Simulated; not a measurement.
CH3FSSiZn (`F[CH]1S[SiH2][Zn]1`). Total charge 0; spin multiplicity 1.

Cartesian coordinates in Å:
```
F -1.268 -2.010 -0.573
C -1.029 -1.093 0.429
S 0.748 -0.703 0.579
Si 0.922 1.243 -0.410
Zn -1.389 0.826 -0.120
H -1.341 -1.544 1.372
H 1.754 2.123 0.456
H 1.604 1.158 -1.732
```

Problem. What are the harmonic wavenumbers in cm⁻¹ at PBE0-D4/def2-TZVP (finite differences of forces, unscaled)? (An estimate is asked.)

Solution. The calculation gave: 68, 207, 212, 324, 369, 406, 452, 542, 581, 634, 701, 956, 1019, 1024, 1319, 2195, 2213, 3113.

Problem. Is this a minimum?

Solution. Yes, all 18 modes are real.

Problem. Give the ideal-gas thermochemistry at 298.15 K and 1 bar (rigid rotor, harmonic oscillator; point group C1, symmetry number 1).

Solution. Zero-point energy 97.7 kJ/mol; H(298) − E = 117.9 kJ/mol; entropy 350.7 J/(mol·K), of which translation 172.1, rotation 118.1, vibration 60.5; G(298) − E = 13.4 kJ/mol. Modes under 100 cm⁻¹ are hindered rotations or soft bends, so the harmonic entropy is rough.

Problem. Rotational constants (cm⁻¹)?

Solution. 0.08369, 0.07074, 0.04334.

Wall times of runs on this molecule (8 atoms): PBE0-D4/def2-TZVP relaxation, 19 s; PBE0-D4/def2-TZVP vibrational analysis, 65 s. They ran on 4 threads of AMD EPYC 9R45. The hosts were shared with other jobs. The program was a development build.
